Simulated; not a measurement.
Species: Bi X. Configuration: [Xe] 4f14 5d6 (the NIST ground configuration).

Calculated with a radial shooting solver on a logarithmic mesh with Libxc functionals: scalar-relativistic Kohn-Sham, revPBE, spin-polarised, spherical densities, finite nucleus; open shells are filled with parallel spins first (spin-orbit coupling, left out, can overturn this in heavy ions); Fermi nuclear charge, rms radius 5.5211 fm.

Energy parts (eV):
| part | energy |
|---|---|
| total | -585105.41 |
| kinetic | 663237.68 |
| electron-nucleus | -1451695.26 |
| Hartree | 213966.15 |
| exchange-correlation | -10613.98 |

Orbitals (lengths in bohr, moments of r in powers of bohr; r(max) is where P^2 peaks):
| orbital | occ. | eigenvalue (eV) | r(max) | <r^4> | <r> | <1/r> |
|---|---|---|---|---|---|---|
| 1s down | 1 | -90762.97 | 0.009662 | 3.330e-07 | 0.01579 | 103.2 |
| 1s up | 1 | -90762.97 | 0.009662 | 3.330e-07 | 0.01579 | 103.2 |
| 2s up | 1 | -16427.29 | 0.05620 | 0.00004780 | 0.06649 | 24.25 |
| 2s down | 1 | -16426.72 | 0.05620 | 0.00004780 | 0.06649 | 24.25 |
| 2p up | 3 | -14078.38 | 0.04691 | 0.00003997 | 0.06054 | 21.22 |
| 2p down | 3 | -14077.91 | 0.04691 | 0.00003997 | 0.06054 | 21.22 |
| 3s up | 1 | -4073.177 | 0.1585 | 0.001710 | 0.1716 | 8.989 |
| 3s down | 1 | -4072.951 | 0.1585 | 0.001710 | 0.1716 | 8.990 |
| 3p up | 3 | -3401.697 | 0.1588 | 0.001918 | 0.1737 | 8.111 |
| 3p down | 3 | -3401.445 | 0.1588 | 0.001918 | 0.1737 | 8.111 |
| 3d up | 5 | -2726.191 | 0.1294 | 0.001472 | 0.1575 | 7.605 |
| 3d down | 5 | -2725.766 | 0.1294 | 0.001472 | 0.1575 | 7.604 |
| 4s up | 1 | -1043.571 | 0.3558 | 0.03693 | 0.3769 | 3.880 |
| 4s down | 1 | -1043.042 | 0.3558 | 0.03693 | 0.3770 | 3.878 |
| 4p up | 3 | -823.2958 | 0.3757 | 0.04968 | 0.4023 | 3.483 |
| 4p down | 3 | -822.8062 | 0.3758 | 0.04961 | 0.4022 | 3.482 |
| 4d up | 5 | -571.1789 | 0.3812 | 0.06602 | 0.4219 | 3.135 |
| 4d down | 5 | -570.6019 | 0.3813 | 0.06573 | 0.4217 | 3.135 |
| 5s up | 1 | -295.4345 | 0.7673 | 0.7869 | 0.8187 | 1.669 |
| 4f up | 7 | -293.4837 | 0.3416 | 0.1003 | 0.4390 | 2.753 |
| 4f down | 7 | -292.7541 | 0.3416 | 0.09839 | 0.4379 | 2.757 |
| 5s down | 1 | -292.1184 | 0.7644 | 0.7754 | 0.8151 | 1.680 |
| 5p up | 3 | -231.5700 | 0.8507 | 1.261 | 0.9169 | 1.457 |
| 5p down | 3 | -227.6429 | 0.8470 | 1.252 | 0.9137 | 1.465 |
| 5d up | 5 | -156.9377 | 0.9865 | 2.639 | 1.089 | 1.196 |
| 5d down | 1 | -152.6785 | 0.9827 | 2.696 | 1.092 | 1.196 |

The highest occupied level is 5d down at -152.68 eV. For comparison, the ionisation energy in NIST's Atomic Spectra Database is 161 eV (theoretical). In exact Kohn-Sham theory the highest level is minus the ionisation energy, but local and semilocal functionals leave it too shallow, through self-interaction and a potential that decays too fast; potentials with the right tail come closer.

The calculation behind this took 0.35 s on one thread (processor not recorded).
